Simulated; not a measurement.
# Energy profile

The step: CH₆Si ([CH3][SiH3]) + C₂H₄ (C=C) → C₃H₁₀Si (CCC[SiH3]); bonds formed: Si1–C6, C2–C7; bonds broken: Si1–C2 (atoms numbered as in the saddle structure below).

```
14
angstrom
Si -0.7670 -0.1174 0.8400
C 1.3069 -0.4154 0.6393
H -0.3387 1.2801 1.2318
H -1.7213 -0.3004 2.0093
H -0.8283 -1.5602 0.3877
C -1.1320 0.4954 -1.0107
C 0.2706 0.2981 -1.1589
H 1.2556 -0.7207 1.6966
H 1.6864 -1.2798 0.0999
H 1.9825 0.4360 0.6097
H -1.4879 1.5188 -0.9930
H -1.7858 -0.2117 -1.5074
H 0.9288 1.1562 -1.1641
H 0.6302 -0.5787 -1.6802
```

Electronic energies by CCSD(T) at an estimated basis limit (MP2 extrapolated from triple and quadruple zeta, plus CCSD(T) − MP2 in triple zeta), on PBE0-D4/def2-TZVP structures; C3H10Si, closed shell; no counterpoise correction. Computed with an electronic-structure code (basis: def2-TZVPP and def2-QZVPP); correlated methods freeze the cores. Extrapolation: Hartree–Fock as exp(−7.88 √X), correlation as X^−2.97.

(1) Give the profile in kJ/mol, counted from the separated reactants. (Judge from chemistry; the value comes from the calculation.)

T1 diagnostic: at most 0.019.

## Answers

(1) By the calculation:
```json
{"point": "separated: CH6Si (linked as [CH3][SiH3]; Si1, C2, H3, H4, H5, H8, H9, H10; singlet) + C2H4 (linked as [CH2][CH2]; C6, C7, H11, H12, H13, H14; singlet)", "kJ/mol": "0.0"}
{"point": "start structure", "kJ/mol": "-6.8"}
{"point": "saddle", "kJ/mol": "288.8"}
{"point": "end structure", "kJ/mol": "-94.3"}
```

For scale, one of the runs: CCSD(T)/def2-TZVPP, 275 basis functions (an equivalent command: `dft run in.yaml --threads 4`). The run took 2.5 min on 4 CPU threads (shared host), with 7.4 GiB of host memory at its peak.
